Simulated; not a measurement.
Reactions of C$_{2}$H$_{8}$O$_{2}$Si (`CC(O)[SiH2]O`).

Program: an electronic-structure code. Geometries: PBE0-D4/def2-TZVP. ΔE: electronic, gas phase. CCSD(T)/CBS is the MP2 limit (def2-TZVPP, def2-QZVPP) plus CCSD(T) − MP2 in def2-TZVPP, frozen cores. This one scheme is used for every species, atoms too. For atomizations the MP2-based limit and the directly extrapolated one differ by several kJ/mol either way, and by 10 to 25 for some Ge, Se and Sn compounds, so smaller differences from it don't rank the levels. Functionals use def2-TZVPP. Open shells (•) are unrestricted, without spin–orbit coupling. Spin–orbit coupling would lower the free atoms: a little for C, O, Si. For Ge outer-core shells are correlated without core-valence functions, so the limit isn't a true one: a few kJ/mol of doubt a bond, and 10 to 20 or more in all where bonds break to atoms. Scalar relativity is left out up to krypton. One conformer a species, not always the lowest.

| reaction | CCSD(T)/CBS(def2) (kcal/mol) |
| --- | --- |
| `CC(O)[SiH2]O` → `CC(O)O` + `[SiH2]` | 81.5 |
| `CC(O)[SiH2]O` + `O[SiH2][NH][GeH3]` → `CO[SiH2][NH][GeH3]` + `OC[SiH2]O` | 16.8 |
| `CC(O)[SiH2]O` + `O[Si](O)(O)S` → `O[SiH2]S[Si](O)(O)O` + ethanol | -23.0 |
| `CC(O)[SiH2]O` + `CB(N)Cl` → `CNB(C)Cl` + `OC[SiH2]O` | 10.4 |
| `CC(O)[SiH2]O` → `[CH2]` (triplet) + `OC[SiH2]O` | 107.0 |
| `CC(O)[SiH2]O` + H₂ → `CC(O)[SiH3]` + H₂O | ? |
| `CC(O)[SiH2]O` → `OCOC[SiH3]` | ? |
| `CC(O)[SiH2]O` → ethanol + `O[SiH]` | ? |
| `CC(O)[SiH2]O` → 2 C• + 8 H• + 2 O• + Si• | 1157.7 |

Problem. Fill in the missing values. (An estimate is asked.)

Solution. The program gave: `CC(O)[SiH2]O` + H₂ → `CC(O)[SiH3]` + H₂O: +16.9 kcal/mol; `CC(O)[SiH2]O` → `OCOC[SiH3]`: +46.2 kcal/mol; `CC(O)[SiH2]O` → ethanol + `O[SiH]`: +40.5 kcal/mol.

Largest T1 diagnostic: 0.016, for `O[SiH]`.

Wall times of runs on species here (2 to 14 atoms): PBE0-D4/def2-TZVPP single point (17 runs), 0.05 to 15 s each on 2 to 4 threads, plus one NVIDIA H100 GPU for 2 of the runs; PBE0-D4/def2-TZVP vibrational analysis (13 runs), 0.15 s to 3.1 min each on 2 to 4 threads. They ran on various AMD EPYC, Arm Neoverse and Intel Xeon processors (where recorded). Some hosts and some GPUs were shared, so the times are rough. The program was a development build.
